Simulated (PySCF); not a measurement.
PySCF input (HF/def2-TZVPD):

```python
from pyscf import gto, scf, dft

mol = gto.M(
    atom='''
    Ge   -0.17166498    0.01610315    0.25299956
    O    -1.13774703   -1.22265243   -0.40045561
    F     0.02314146    1.44216773   -0.86529782
    F     1.59855361   -0.41262120    0.32170436
    ''',
    basis='def2-tzvpd',
    charge=-1,
    spin=1,
    verbose=4,
)

mf = scf.UHF(mol).density_fit(auxbasis='def2-universal-jkfit')
mf.conv_tol = 1e-9
mf.max_cycle = 100
mf.max_memory = 1500
mf.kernel()
if not mf.converged:
    mf = mf.newton()
    mf.kernel(mf.make_rdm1())
for _ in range(2):
    mo, _, stable, _ = mf.stability(return_status=True)
    if stable:
        break
    mf.kernel(mf.make_rdm1(mo, mf.mo_occ))
mf.analyze()
```

Output:

```
PySCF version 2.14.0

[INPUT] verbose = 4
[INPUT] num. atoms = 4
[INPUT] num. electrons = 59
[INPUT] charge = -1
[INPUT] spin (= nelec alpha-beta = 2S) = 1
[INPUT] symmetry False subgroup None
[INPUT] Mole.unit = angstrom
[INPUT] Symbol           X                Y                Z      unit          X                Y                Z       unit  Magmom
[INPUT]  1 Ge    -0.171664980000   0.016103150000   0.252999560000 AA   -0.324399797379   0.030430543243   0.478099878035 Bohr   0.0
[INPUT]  2 O     -1.137747030000  -1.222652430000  -0.400455610000 AA   -2.150030285737  -2.310478238234  -0.756751427946 Bohr   0.0
[INPUT]  3 F      0.023141460000   1.442167730000  -0.865297820000 AA    0.043731021523   2.725302035386  -1.635175895983 Bohr   0.0
[INPUT]  4 F      1.598553610000  -0.412621200000   0.321704360000 AA    3.020828518335  -0.779741061189   0.607933133478 Bohr   0.0

nuclear repulsion = 288.567563034953
number of shells = 60
number of NR pGTOs = 271
number of NR cGTOs = 174
basis = def2-tzvpd
ecp = {}

******** <class 'pyscf.df.df_jk.DFUHF'> ********
method = DFUHF
initial guess = minao
damping factor = 0
level_shift factor = 0
DIIS = <class 'pyscf.scf.diis.CDIIS'>
diis_start_cycle = 1
diis_space = 8
diis_damp = 0
SCF conv_tol = 1e-09
SCF conv_tol_grad = None
SCF max_cycles = 100
direct_scf = False
number electrons alpha = 30  beta = 29
Set gradient conv threshold to 3.16228e-05
******** <class 'pyscf.df.df.DF'> ********
auxbasis = def2-universal-jkfit
init E= -2348.23364529514
  alpha nocc = 30  HOMO = -0.20406348015257  LUMO = 0.0581173003145359
  beta  nocc = 29  HOMO = -0.465342068633567  LUMO = -0.20406348015257

WARN: HOMO -0.20406348015257 >= LUMO -0.20406348015257

cycle= 1 E= -2349.09892896684  delta_E= -0.865  |g|= 0.754  |ddm|= 1.25
  alpha nocc = 30  HOMO = -0.0473256257535219  LUMO = 0.229609292116892
  beta  nocc = 29  HOMO = -0.0498416791451211  LUMO = 0.152291671550756
  HOMO = -0.0473256257535  LUMO = 0.152291671551  gap/eV = 5.43186
cycle= 2 E= -2349.14567040987  delta_E= -0.0467  |g|= 0.728  |ddm|= 0.864
  alpha nocc = 30  HOMO = -0.170467081405157  LUMO = 0.229698125922753
  beta  nocc = 29  HOMO = -0.23212096233697  LUMO = 0.156404924303004
  HOMO = -0.170467081405  LUMO = 0.156404924303  gap/eV = 8.89464
cycle= 3 E= -2349.32224303012  delta_E= -0.177  |g|= 0.0854  |ddm|= 0.411
  alpha nocc = 30  HOMO = -0.172576454500019  LUMO = 0.233986985696512
  beta  nocc = 29  HOMO = -0.210390103126857  LUMO = 0.168352827077655
  HOMO = -0.1725764545  LUMO = 0.168352827078  gap/eV = 9.27716
cycle= 4 E= -2349.32635040382  delta_E= -0.00411  |g|= 0.0445  |ddm|= 0.103
  alpha nocc = 30  HOMO = -0.181319560711557  LUMO = 0.236565129465122
  beta  nocc = 29  HOMO = -0.217120506838913  LUMO = 0.173647994717385
[...]
  beta  nocc = 29  HOMO = -0.188007869986783  LUMO = 0.180573793133553
  HOMO = -0.177141856507  LUMO = 0.180573793134  gap/eV = 9.73394
Extra cycle  E= -2349.32981551904  delta_E= -1.73e-11  |g|= 3.78e-06  |ddm|= 5.62e-06
converged SCF energy = -2349.32981551904  <S^2> = 0.80743724  2S+1 = 2.0566354
uhf_internal: lowest eigs of H = [0.05655475 0.11439879 0.23445774]
<class 'pyscf.df.df_jk.DFUHF'> wavefunction is stable in the internal stability analysis
**** SCF Summaries ****
Total Energy =                       -2349.329815519037766
Nuclear Repulsion Energy =             288.567563034953139
One-electron Energy =                -3867.072830444417377
Two-electron Energy =                 1229.175451890426302
Two-electron Coulomb Energy =         1335.408171365996395
DFT Exchange-Correlation Energy =     -106.232719475570093
HOMO-LUMO gap [eV] =                     9.733938627776519
**** MO energy ****
                             alpha | beta                alpha | beta
MO #1   energy= -405.074169230059  | -405.072865541136  occ= 1 | 1
MO #2   energy= -51.9757214887453  | -51.9744827620894  occ= 1 | 1
MO #3   energy= -46.0643840634311  | -46.0634229532578  occ= 1 | 1
MO #4   energy= -46.0636201423665  | -46.0627940180809  occ= 1 | 1
MO #5   energy= -46.0621279781529  | -46.0608358569631  occ= 1 | 1
MO #6   energy= -26.063427652304   | -26.0600578441261  occ= 1 | 1
MO #7   energy= -26.0634205800474  | -26.0600487180316  occ= 1 | 1
MO #8   energy= -20.3415693953701  | -20.3189147912604  occ= 1 | 1
MO #9   energy= -7.02354540604917  | -7.01985990464684  occ= 1 | 1
MO #10  energy= -5.00111400847922  | -4.99777045561946  occ= 1 | 1
MO #11  energy= -4.99809080972755  | -4.99637496535781  occ= 1 | 1
MO #12  energy= -4.99428084554642  | -4.99125209013732  occ= 1 | 1
MO #13  energy= -1.48572734747152  | -1.48562377750894  occ= 1 | 1
MO #14  energy= -1.48064683840198  | -1.47729458016027  occ= 1 | 1
MO #15  energy= -1.4749473997621   | -1.47061754572147  occ= 1 | 1
MO #16  energy= -1.4717004834346   | -1.46938048509264  occ= 1 | 1
MO #17  energy= -1.47019993047298  | -1.46806162884807  occ= 1 | 1
MO #18  energy= -1.34424578958316  | -1.33434636805237  occ= 1 | 1
MO #19  energy= -1.32392090556834  | -1.31475070853051  occ= 1 | 1
MO #20  energy= -1.05491104425259  | -0.975379223852336 occ= 1 | 1
MO #21  energy= -0.545661736857753 | -0.518886032167842 occ= 1 | 1
MO #22  energy= -0.460084466628945 | -0.444487950995867 occ= 1 | 1
MO #23  energy= -0.444133626817191 | -0.437839756185611 occ= 1 | 1
MO #24  energy= -0.440876738895627 | -0.430424646256856 occ= 1 | 1
MO #25  energy= -0.422979268599017 | -0.413944920167876 occ= 1 | 1
MO #26  energy= -0.406431863953464 | -0.401742394491764 occ= 1 | 1
MO #27  energy= -0.378192049117769 | -0.294511617213036 occ= 1 | 1
MO #28  energy= -0.290305058244029 | -0.24570501751313  occ= 1 | 1
MO #29  energy= -0.274615827340878 | -0.188007869986783 occ= 1 | 1
MO #30  energy= -0.177141856507454 | 0.180573793133553  occ= 1 | 0
MO #31  energy= 0.210379105790382  | 0.236849255427661  occ= 0 | 0
MO #32  energy= 0.235312304161372  | 0.23879974763182   occ= 0 | 0
MO #33  energy= 0.236295402245534  | 0.240969804443099  occ= 0 | 0
MO #34  energy= 0.253115547801396  | 0.26691729213839   occ= 0 | 0
MO #35  energy= 0.271220550319325  | 0.274240656466162  occ= 0 | 0
MO #36  energy= 0.276426710386611  | 0.284959022525802  occ= 0 | 0
MO #37  energy= 0.309072622064434  | 0.313126948923781  occ= 0 | 0
MO #38  energy= 0.309224862071468  | 0.320408144002765  occ= 0 | 0
MO #39  energy= 0.321171187280813  | 0.328491340220175  occ= 0 | 0
MO #40  energy= 0.352072832333892  | 0.355034576125616  occ= 0 | 0
MO #41  energy= 0.355482788832025  | 0.359681155541582  occ= 0 | 0
MO #42  energy= 0.359378613863665  | 0.360326272029738  occ= 0 | 0
MO #43  energy= 0.367898861899135  | 0.369374142824192  occ= 0 | 0
MO #44  energy= 0.38778872203476   | 0.390174185160124  occ= 0 | 0
MO #45  energy= 0.390827751813012  | 0.395505670938181  occ= 0 | 0
MO #46  energy= 0.422288696655121  | 0.434445671065132  occ= 0 | 0
MO #47  energy= 0.425809658839847  | 0.436103842769455  occ= 0 | 0
MO #48  energy= 0.454349392810313  | 0.468712977024514  occ= 0 | 0
MO #49  energy= 0.513103156022206  | 0.546314849011733  occ= 0 | 0
MO #50  energy= 0.546195667170443  | 0.555862117829024  occ= 0 | 0
MO #51  energy= 0.573819431514112  | 0.577227571100828  occ= 0 | 0
MO #52  energy= 0.656334330285821  | 0.66598959281041   occ= 0 | 0
MO #53  energy= 0.684952167079353  | 0.692293380489772  occ= 0 | 0
MO #54  energy= 0.68982218911399   | 0.696571872708769  occ= 0 | 0
MO #55  energy= 0.701921396215605  | 0.70788392305634   occ= 0 | 0
MO #56  energy= 0.716601086572622  | 0.715835429003258  occ= 0 | 0
MO #57  energy= 0.728180956420886  | 0.734930025817569  occ= 0 | 0
MO #58  energy= 0.750485273661682  | 0.759009117381085  occ= 0 | 0
MO #59  energy= 0.753407878829784  | 0.762132806648047  occ= 0 | 0
MO #60  energy= 0.75777982289695   | 0.77105141612146   occ= 0 | 0
MO #61  energy= 0.804803980481636  | 0.808707146342359  occ= 0 | 0
MO #62  energy= 0.808818001448644  | 0.811163236266081  occ= 0 | 0
MO #63  energy= 0.826518977219319  | 0.83278924132199   occ= 0 | 0
MO #64  energy= 0.846332630921672  | 0.857392743402063  occ= 0 | 0
MO #65  energy= 0.871286638156201  | 0.879162054348765  occ= 0 | 0
MO #66  energy= 0.876364831209786  | 0.882789139571053  occ= 0 | 0
MO #67  energy= 0.888736885530536  | 0.889510465091473  occ= 0 | 0
MO #68  energy= 0.931873785556455  | 0.94275784371763   occ= 0 | 0
MO #69  energy= 0.941733255335349  | 0.944935774880405  occ= 0 | 0
MO #70  energy= 0.958098783020006  | 0.958969372027712  occ= 0 | 0
MO #71  energy= 0.960849809087532  | 0.968149568557737  occ= 0 | 0
MO #72  energy= 0.966913516418539  | 0.969621506786179  occ= 0 | 0
MO #73  energy= 1.04791973158083   | 1.06717662636508   occ= 0 | 0
MO #74  energy= 1.06798484357769   | 1.07188383667473   occ= 0 | 0
MO #75  energy= 1.0974939407619    | 1.10207353229487   occ= 0 | 0
MO #76  energy= 1.16859659025444   | 1.18937483922683   occ= 0 | 0
MO #77  energy= 1.21464984224647   | 1.21808682654854   occ= 0 | 0
MO #78  energy= 1.2273559270851    | 1.23655435275905   occ= 0 | 0
MO #79  energy= 1.28161943100964   | 1.28905168770312   occ= 0 | 0
MO #80  energy= 1.32072479923761   | 1.32590470590842   occ= 0 | 0
MO #81  energy= 1.3883219613447    | 1.39977310388534   occ= 0 | 0
MO #82  energy= 1.40408403287469   | 1.40739495939212   occ= 0 | 0
MO #83  energy= 1.41011101462046   | 1.41878367823006   occ= 0 | 0
MO #84  energy= 1.4236795761546    | 1.43290605141506   occ= 0 | 0
MO #85  energy= 1.43246577382867   | 1.44437411905271   occ= 0 | 0
MO #86  energy= 1.4518734819948    | 1.4568090230856    occ= 0 | 0
MO #87  energy= 1.47464762848939   | 1.47692100671016   occ= 0 | 0
MO #88  energy= 1.48481201183806   | 1.49046805988461   occ= 0 | 0
MO #89  energy= 1.54897917466412   | 1.54924737806752   occ= 0 | 0
MO #90  energy= 1.58737392742546   | 1.59670368361769   occ= 0 | 0
MO #91  energy= 1.59890914738425   | 1.61523820659699   occ= 0 | 0
MO #92  energy= 1.63051612635027   | 1.64024591238528   occ= 0 | 0
MO #93  energy= 1.66253312771967   | 1.66554108621119   occ= 0 | 0
MO #94  energy= 1.72751688605295   | 1.74515832029146   occ= 0 | 0
MO #95  energy= 1.73678217778434   | 1.74880158544535   occ= 0 | 0
MO #96  energy= 1.76069465320194   | 1.77118612052936   occ= 0 | 0
MO #97  energy= 1.84893790047686   | 1.85274207103062   occ= 0 | 0
MO #98  energy= 1.85730284783216   | 1.862421940516     occ= 0 | 0
MO #99  energy= 2.02746725635757   | 2.04310005500895   occ= 0 | 0
MO #100 energy= 2.27154021947479   | 2.29173774851214   occ= 0 | 0
MO #101 energy= 2.3082300241663    | 2.33081921459654   occ= 0 | 0
MO #102 energy= 2.52428362482805   | 2.55527972794185   occ= 0 | 0
MO #103 energy= 2.54695320521534   | 2.56127059038315   occ= 0 | 0
MO #104 energy= 2.66436985531609   | 2.6923945229225    occ= 0 | 0
[...]
```
